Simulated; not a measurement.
The numbers below are computed, except where a source is named.
Exchange energies: the exact (Fock) value of the Kohn-Sham orbitals and density-functional approximations, as 100 (|E| - |E exact|)/|E exact|, negative where the magnitude is too small. Species: Pm54+ [He] 2s2 2p3; Cn [Rn] 5f14 6d10 7s2; Ge4+ [Ar] 3d10; Br2+ [Ar] 3d10 4s2 4p3; Hg34+ [Kr] 4d10. Level of theory: non-relativistic Kohn-Sham, exchange-only PBE, spin-polarised, spherical densities, point nucleus (a radial shooting solver on a logarithmic mesh with Libxc functionals). Every spin shell is full or empty, so the densities are truly spherical. Functionals are evaluated on that one density, not self-consistently.

| functional | Pm54+ | Cn | Ge4+ | Br2+ | Hg34+ |
|---|---|---|---|---|---|
| exact (hartree) | -75.9900 | -595.188 | -76.2962 | -88.9630 | -292.837 |
| LDA | -9.47 | -3.28 | -5.79 | -5.57 | -4.44 |
| revPBE | -0.32 | -0.29 | -0.12 | -0.17 | -0.29 |
| RPBE | -0.15 | -0.26 | -0.05 | -0.10 | -0.24 |
| OPTX | +0.01 | +2.25 | +0.90 | +0.92 | +1.63 |
| WC | -2.27 | -0.56 | -0.97 | -0.94 | -0.80 |
| AM05 | -7.90 | -3.14 | -5.25 | -5.10 | -4.10 |
| SOGGA | -4.30 | -1.60 | -2.59 | -2.52 | -2.10 |
| G96 | -0.09 | +0.45 | +0.40 | +0.38 | +0.41 |
| EV93 | +1.78 | -0.61 | +0.25 | +0.09 | -0.34 |
| APBE | +0.18 | +0.15 | +0.52 | +0.48 | +0.22 |
| TPSS | +0.02 | -0.52 | +0.04 | -0.05 | -0.40 |
| revTPSS | -0.57 | -0.90 | -0.68 | -0.75 | -0.94 |
| MS2 | -0.10 | -0.71 | -0.34 | -0.38 | -0.67 |
| TASK | -2.52 | -1.62 | -2.42 | -2.42 | -1.93 |
| MVS | -0.48 | 0.00 | +0.09 | +0.07 | +0.03 |

Cost: 5 timed runs behind this needed 0.09 to 0.33 s of wall time each (median 0.16 s), on one thread (processor not recorded).
